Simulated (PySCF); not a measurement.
Compound: C4H11NSi.
Z-matrix (Å and degrees, PBE0-D3(BJ)/def2-SVP geometry), rows numbered from 1:
```
C 
C   1  1.5192
C   2  1.5340  1  112.51
C   3  1.5347  2  109.61  1   162.86
Si  4  1.8901  3  102.28  2   -36.56
N   2  1.4560  1  111.89  3   118.90
H   1  1.1012  2  111.02  3    59.75
H   1  1.1017  2  111.20  3   179.41
H   1  1.1014  2  110.23  3   -60.76
H   2  1.1128  1  107.77  3  -118.78
H   3  1.1042  2  107.92  1    43.83
H   3  1.1023  2  110.47  1   -72.81
H   4  1.0998  3  112.55  2  -160.60
H   4  1.1032  3  110.95  2    79.22
H   5  1.5010  4  113.54  3   138.26
H   5  1.4997  4  114.86  3   -99.11
H   6  1.0113  2  116.34  1    47.46
```

Linear response at wB97X-D/def2-SVPD (PySCF, frozen core in the response, non-relativistic).

Static isotropic polarisability: 80.74 au (11.96 Å³), principal values 71.1, 78.8, 92.4 au.

What is the polarisability at 1064 nm and at the sodium D line?

81.38 au at 1064 nm (+0.8 %), 82.88 au at 589.3 nm (+2.6 %). The rise at 589.3 nm is 3.35 times that at 1064 nm; a pure ω² law gives 3.26. The lowest singlet lies at 204 nm, shorter than both wavelengths.

What is the isotropic C6 coefficient between two such molecules, C6 = (3/π)∫α(iω)² dω?

2667 au (Eh·bohr⁶) by a ten-point quadrature over imaginary frequencies, which is 1590 eV·Å⁶ or 154 J·nm⁶/mol.

Which effective excitation energy ω̄ makes London's formula C6 = (3/4)α²ω̄ exact here?

ω̄ = 4·C6/(3α²) = 0.545 Eh = 14.8 eV. A one-pole form α(ω) = α/(1 − ω²/ω̄²) fitted to the 1064 nm value gives 13.2 eV. London's choice of the ionisation energy (8.56 eV, ΔSCF at the same level) gives C6 = 1540 au, 42 % too low.

What molar refraction at the D line follows from R = (4π/3)·N_A·α′, with α′ the polarisability volume?

α′ = 12.28 Å³ gives R = 30.98 cm³/mol, for isolated, non-vibrating species.

The lowest 6 singlets have (eV, f): 6.08, 0.010; 6.54, 0.009; 7.40, 0.001; 7.47, 0.014; 7.74, 0.048; 7.98, 0.046. What share of the static polarisability do they carry in the sum over states α = Σ f/ω²?

1.67 au, 2.1 % of α; the largest term, 0.59 au, is that of the state at 7.74 eV. Their oscillator strengths add up to 0.13. Higher states carry the rest.

How anisotropic is the static polarisability, by Δα² = ½[(α1 − α2)² + (α2 − α3)² + (α3 − α1)²]?

Δα = 18.6 au, or 0.23 of the isotropic value.

One conformer stands for the species.

wB97X-D is run here without its empirical dispersion term; that term would change no orbital, density or response property at a fixed geometry.

Of two timed runs behind this (TDDFT wB97X-D/def2-SVPD; inputs of 17 atoms), the shorter took 69 s of wall time and the longer 1.7 min, on one thread (processor not recorded).
